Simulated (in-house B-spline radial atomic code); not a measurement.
Checks on a self-consistent run for Np³⁺, [He] 2s2 (2p1/2)2 (2p3/2)3 3s2 3p6 3d10 4s2 4p6 4d10 4f14 5s2 5p6 5d10 5f5 6s2 6p6. Level of theory: Dirac-Hartree-Fock, average of the jj configuration, Fermi nucleus of rms radius 5.74355 fm; calculated with a B-spline radial code for spherical atoms.

| orbital | q | ε (Eh) | <1/r> | <r²> | small-component weight |
| --- | --- | --- | --- | --- | --- |
| 1s1/2 | 2 | -4409.73199 | 124.852 | 0.000253868 | 0.13059 |
| 2s1/2 | 2 | -841.27604 | 31.7525 | 0.00371095 | 0.031024 |
| 2p1/2 | 2 | -813.31678 | 31.6851 | 0.00255014 | 0.031149 |
| 2p3/2 | 3 | -663.53097 | 23.0936 | 0.00373314 | 0.026154 |
| 3s1/2 | 2 | -218.62315 | 11.6107 | 0.0238034 | 0.010782 |
| 3p1/2 | 2 | -205.34585 | 11.519 | 0.0213216 | 0.010741 |
| 3p3/2 | 4 | -169.82654 | 9.29734 | 0.0272805 | 0.0094031 |
| 3d3/2 | 4 | -148.96070 | 9.1609 | 0.020351 | 0.0092068 |
| 3d5/2 | 6 | -141.58225 | 8.69527 | 0.0219772 | 0.0088286 |
| 4s1/2 | 2 | -58.82985 | 4.97865 | 0.109515 | 0.0039271 |
| 4p1/2 | 2 | -52.64253 | 4.87412 | 0.108778 | 0.0038338 |
| 4p3/2 | 4 | -43.15879 | 4.12549 | 0.134418 | 0.003333 |
| 4d3/2 | 4 | -33.21860 | 3.94534 | 0.132359 | 0.0031103 |
| 4d5/2 | 6 | -31.40440 | 3.78298 | 0.140698 | 0.0029725 |
| 4f5/2 | 6 | -18.02717 | 3.5227 | 0.132263 | 0.002626 |
| 4f7/2 | 8 | -17.55133 | 3.46146 | 0.136276 | 0.0025689 |
| 5s1/2 | 2 | -14.45087 | 2.19876 | 0.469971 | 0.0012485 |
| 5p1/2 | 2 | -11.89825 | 2.09288 | 0.50742 | 0.0011602 |
| 5p3/2 | 4 | -9.60793 | 1.81909 | 0.624575 | 0.00098615 |
| 5d3/2 | 4 | -5.70914 | 1.60173 | 0.780298 | 0.00079219 |
| 5d5/2 | 6 | -5.34403 | 1.53939 | 0.83295 | 0.00074682 |
| 5f5/2 | 2.1429 | -1.31057 | 1.05112 | 1.87653 | 0.00037455 |
| 5f7/2 | 2.8571 | -1.27086 | 1.02614 | 1.97093 | 0.00035894 |
| 6s1/2 | 2 | -3.10318 | 0.923674 | 2.30563 | 0.00030003 |
| 6p1/2 | 2 | -2.26327 | 0.835187 | 2.78155 | 0.00025151 |
| 6p3/2 | 4 | -1.85126 | 0.720172 | 3.56273 | 0.00019553 |

Electron-electron repulsion V_ee = 9968.4128 hartree.

(1) What total energy follows from the eigenvalues?

(2) Does the Dirac virial theorem hold?

(3) What diamagnetic shielding (Lamb formula) and susceptibility (Langevin formula) do the radii give?

Results:

(1) The eigenvalues count the repulsion twice, so E = Σqε - V_ee = -18227.885 - 9968.413 = -28196.298 hartree; the run printed -28196.298.

(2) For a point nucleus E = -2c²Σq·w, with w the small-component weight. Here Σq·w = 0.75 and c = 137.0360, so the ratio E/(-2c²Σq·w) is 1.000993; the finite nucleus accounts for the departure from 1.

(3) σ = (α²/3)Σq<1/r> = 784.725/(3·137.036²) = 13929 ppm, and χ = -0.79199×10⁻⁶·Σq<r²> = -40.64×10⁻⁶ cm³/mol with Σq<r²> = 51.318 bohr². Both are non-relativistic formulas without the paramagnetism of open shells; for so heavy an element the full relativistic shielding is larger by tens of per cent and can be twice as large.

Cost: the run behind this took 1.9 s on one thread (processor not recorded).
